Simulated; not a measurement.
## Relative stability

Two relaxed structures of C$_{2}$H$_{4}$AlCl, closed shell (PBE0-D4/def2-TZVP; forces vanish, vibrations not checked).

A:

Al1  (-0.140, 1.534, -0.215)
C2  (0.349, -0.321, -0.467)
C3  (-0.063, -1.198, 0.444)
Cl4  (0.269, -2.894, 0.399)
H5  (0.307, 2.648, -1.249)
H6  (-1.005, 1.872, 1.072)
H7  (0.937, -0.702, -1.299)
H8  (-0.654, -0.938, 1.316)
(Å)

B:

```
atom    x (Å)    y (Å)    z (Å)
 Al1  -0.8399   1.1422   0.0422
  C2   1.5901  -0.8919  -0.4370
  C3   0.4326  -0.2896  -0.2651
 Cl4  -1.0962  -1.3156  -0.3182
  H5  -1.3936   1.9157  -1.2186
  H6  -1.2045   1.4917   1.5386
  H7   1.7037  -1.9562  -0.6092
  H8   2.4902  -0.2862  -0.4063
```

Basis: def2-TZVPP; cores frozen in the correlated methods. B3LYP uses VWN-RPA correlation.

(1) Which structure is lower at CCSD(T), and by how much? (Judge from chemistry; the value comes from the calculation.)

The T1 diagnostic stays at or below 0.012.

Results:

(1) Computed: A, by 0.102 eV (electronic energy, against the other). By their contacts, A is C₂H₄AlCl ([AlH2][CH][CH][Cl]) and B is C₂H₄AlCl ([CH2][C]1[AlH2][Cl]1).

All methods give the same order:

| method | E(B) − E(A) (eV) |
| --- | --- |
| PBE-D4 | 0.070 |
| r2SCAN-D4 | 0.051 |
| PBE0-D4 | 0.102 |
| B3LYP-D4 | 0.101 |
| wB97M-V | 0.074 |
| HF | 0.200 |
| MP2 | 0.134 |
| CCSD | 0.124 |
| CCSD(T) | 0.102 |

Labels in which every atom is bracketed show which atoms are joined, not bond orders.

For scale, one of the runs: CCSD(T)/def2-TZVPP, 202 basis functions, launched by `dft run in.yaml --threads 2 --pin off --events-out ev --progress --plain --max-ram 4352MiB`. Time: 72 s of wall clock on 2 CPU threads of an Arm Neoverse V1; the host was shared. Peak host memory: 2.4 GiB.
